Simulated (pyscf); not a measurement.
Hydrogen shift: O=Mo(=O)(OH)–OH → O=Mo(=O)(OH)–OH

Gas phase, singlet surface, charge 0. Bonds broken: O1–H6. Bonds formed: O4–H6. PySCF, gas phase, ωB97X-D3(BJ)/def2-SVP geometries.

Transition state (Å):

```xyz
7

O     -0.0225    -0.1313     1.7976
Mo    -0.1052    -0.0745     0.0373
O      1.3380     0.2591    -0.7286
O     -1.1860     1.3056     0.2253
O     -0.8815    -1.5684    -0.7518
H     -0.8532     0.8315     1.4194
H     -0.5394    -2.0890    -1.4895
```

One imaginary mode, 2108i cm⁻¹; descent along it reached the two sides named.

```csv
bond,change,reactant side (Å),saddle,product side
O1–H6,breaks,0.965,1.327,3.1
O4–H6,forms,3.1,1.327,0.965
```

Electronic energies relative to the reactant's lowest minimum found (kJ/mol):

```csv
level,barrier,reaction energy,reverse barrier
ωB97X-D3(BJ)/def2-TZVP,221.9,0.0,221.9
PBE/def2-TZVP,187.8,0.0,187.8
r²SCAN/def2-TZVP,200.8,0.0,200.8
B3LYP-D3(BJ)/def2-TZVP,215.3,0.0,215.3
PBE0-D3(BJ)/def2-TZVP,208.1,0.0,208.1
M06-2X/def2-TZVP,223.4,0.0,223.4
ωB97M-D3(BJ)/def2-TZVP,221.0,0.0,221.0
HF/def2-TZVP,278.3,0.0,278.3
```

With ωB97M-D3(BJ)/def2-TZVP energies and thermal terms (ideal gas, 1 atm, RRHO with modes under 100 cm⁻¹ raised to 100, one conformer, R ln 2 for chiral ones without a mode under 150 cm⁻¹), in kJ/mol:

```json
[
 {"T (K)": "298", "ΔH‡": "210.2", "ΔG‡": "213.9", "ΔH": "0.0", "ΔG": "0.0"},
 {"T (K)": "600", "ΔH‡": "207.0", "ΔG‡": "219.0", "ΔH": "0.0", "ΔG": "0.0"},
 {"T (K)": "900", "ΔH‡": "204.6", "ΔG‡": "225.5", "ΔH": "0.0", "ΔG": "0.0"},
 {"T (K)": "1200", "ΔH‡": "202.8", "ΔG‡": "232.7", "ΔH": "0.0", "ΔG": "0.0"}
]
```

At the saddle there is also a short H–Mo contact that neither side keeps: the four-membered Mo–O–H–O ring brings the moving hydrogen near the metal. The contact alone doesn't show that the metal assists the step. This is the saddle that the search found; another between the same sides may lie lower. Elements past Kr carry the def2 core potentials, without spin-orbit coupling.
